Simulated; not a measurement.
A set of 12 reactions (isomerisation), with CCSD(T)/CBS values in kJ/mol:

| reaction | ΔE |
| --- | --- |
| `O[SiH2][CH2][GeH3]` → `C[SiH2][GeH2][OH]` | 55.4 |
| `CCC1CO1` → `C[C@@H]1O[C@H]1C` | -19.6 |
| `CC1=CCS(=O)(=O)C1` → `CC1C=CCS1(=O)=O` | 7.7 |
| `CCC1CO1` → `CC1(C)CO1` | -20.2 |
| `CCC1CO1` → `OCC1CC1` | -16.3 |
| `[NH]=[Nb]([OH])([OH])[Cl]` → `[NH2][Nb](=[O])([OH])[Cl]` | -77.1 |
| `CCC1CO1` → `CCC(C)=O` | -121.3 |
| `O[SiH2][CH2][GeH3]` → `CO[SiH2][GeH3]` | 86.2 |
| `O[SiH2][CH2][GeH3]` → `O[CH]([SiH3])[GeH3]` | 221.0 |
| `CCC1CO1` → `CCCC=O` | -91.3 |
| `CCC1CO1` → `CC1COC1` | 1.7 |
| `CN[SiH2]S` → `NCS[SiH3]` | 105.3 |

Isolated molecules relaxed with PBE0-D4/def2-TZVP; ΔE leaves out vibrations. CCSD(T)/CBS adds triple-zeta CCSD(T) − MP2 to the extrapolated MP2 energy (def2 sets, frozen cores). Functionals use def2-TZVPP. B3LYP here is the variant with VWN-RPA as its local correlation; programs differ in this. Elements past krypton have def2 core potentials. For Ge, Nb outer-core shells are correlated without core-valence functions, which leaves a few kJ/mol of doubt a bond. Scalar relativity is left out up to krypton. Each species was taken in one conformer, which may not be the lowest.

Task: Give the mean, mean absolute and largest difference (level minus CCSD(T)/CBS, kJ/mol) for: PBE-D4, r2SCAN-D4, PBE0-D4, B3LYP-D4, ωB97X-V, ωB97M-V, B2PLYP, r2SCAN, HF/def2-TZVPP, SCS-MP2/def2-TZVPP, HF/def2-QZVPP, SCS-MP2/def2-QZVPP, HF/CBS(def2), MP2/CBS(def2). (Estimate.)

Result: Computed: 
```csv
level,mean,mean absolute,largest
PBE-D4,-4.5,8.8,-21.4
r2SCAN-D4,-1.4,4.6,-9.8
PBE0-D4,-2.1,5.6,-13.5
B3LYP-D4,-4.1,5.5,-16.6
ωB97X-V,-1.6,4.4,-10.3
ωB97M-V,-1.0,1.5,-4.0
B2PLYP,-1.9,4.0,-8.8
r2SCAN,-1.2,4.7,-9.8
HF/def2-TZVPP,-1.2,7.2,-18.6
SCS-MP2/def2-TZVPP,0.8,2.0,-7.2
HF/def2-QZVPP,-0.9,7.4,-18.4
SCS-MP2/def2-QZVPP,1.4,2.2,5.6
HF/CBS(def2),-0.8,7.4,-18.4
MP2/CBS(def2),2.8,4.7,11.6
```

The largest T1 diagnostic in the set is 0.022, for `[NH2][Nb](=[O])([OH])[Cl]` (customary mark 0.02).

CCSD(T)/CBS is a level of theory with its own doubt, and the functionals carry their triple-zeta basis error, so these figures describe this set and don't rank the functionals.

Wall times of runs on species here (8 to 16 atoms): PBE-D4/def2-TZVPP single point (17 runs), 1.4 to 12 s each on 2 to 4 threads, plus one NVIDIA H100 GPU for 2 of the runs; B3LYP-D4/def2-TZVPP single point (17 runs), 2.2 to 14 s each on 2 to 4 threads, plus one NVIDIA H100 GPU for 2 of the runs; PBE0-D4/def2-TZVP relaxation (17 runs), 11 s to 4 min each on 2 to 4 threads, plus one NVIDIA H100 GPU for 2 of the runs; PBE0-D4/def2-TZVP vibrational analysis (9 runs), 78 s to 5.6 min each on 2 to 4 threads, plus one NVIDIA H100 GPU for one of the runs. They ran on various AMD EPYC, Arm Neoverse and Intel Xeon processors (where recorded). Some hosts and some GPUs were shared, and the program was a development build.
